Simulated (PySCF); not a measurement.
C2H6Al2Cl4, singlet, at a GFN2-xTB geometry (such geometries of metal compounds can be far from the true shape). Base run: PySCF with MP2/def2-SV(P).

Input for PySCF:
```python
from pyscf import gto, scf, mp

mol = gto.M(
    atom='''
Al    1.28354974   -0.00405151   -0.04293520
Al   -1.28327650    0.00430630   -0.05042458
C     0.00687997    1.75758629   -0.39657645
H     0.87197614    2.30426671    0.01970951
H    -0.85705231    2.30989658    0.01466463
H     0.01070645    1.96950739   -1.47152813
Cl    1.90567531   -0.01135752    1.88696771
Cl    2.56716234   -0.00392659   -1.61095405
C    -0.00453054   -1.75539543   -0.40619720
H    -0.87203976   -2.30432603    0.00202799
H     0.85698869   -2.30995590    0.00707288
H    -0.00206167   -1.96144605   -1.48229355
Cl   -1.91668763    0.00108843    1.87581498
Cl   -2.55768920    0.01276038   -1.62590713
''',
    basis='def2-sv(p)',
    verbose=4,
)

mf = scf.RHF(mol)
mf.kernel()

pt = mp.MP2(mf, frozen=32)
pt.kernel()
print('E(MP2) = %.10f' % pt.e_tot)
mf.analyze()
```

Variants of this job, named by their change:

```
change           basis functions       E (Eh)  MP2 correlation (Eh)  SCF-reference HOMO (eV)  SCF-reference HOMO-LUMO gap (eV)  SCF-reference dipole (D)
---------------  ---------------  -----------  --------------------  -----------------------  --------------------------------  ------------------------
base                         148  -2401.48544              -0.91455                   -11.94                             15.30                      0.86
basis = STO-3G                70  -2375.20656              -0.18274                   -10.36                             16.34                      1.06
basis = 6-31G                108  -2401.48203              -0.41630                   -12.39                             14.99                      1.15
basis = pcseg-0              108  -2398.64747              -0.42790                   -12.80                             15.80                      1.07
basis = 3-21G                108  -2389.88837              -0.42821                   -12.46                             15.45                      1.15
basis = 6-31G*               148  -2402.15290              -0.89057                   -11.97                             15.11                      0.97
```

Totals compare only among sets that treat the same electrons; sets with core potentials leave the core out.
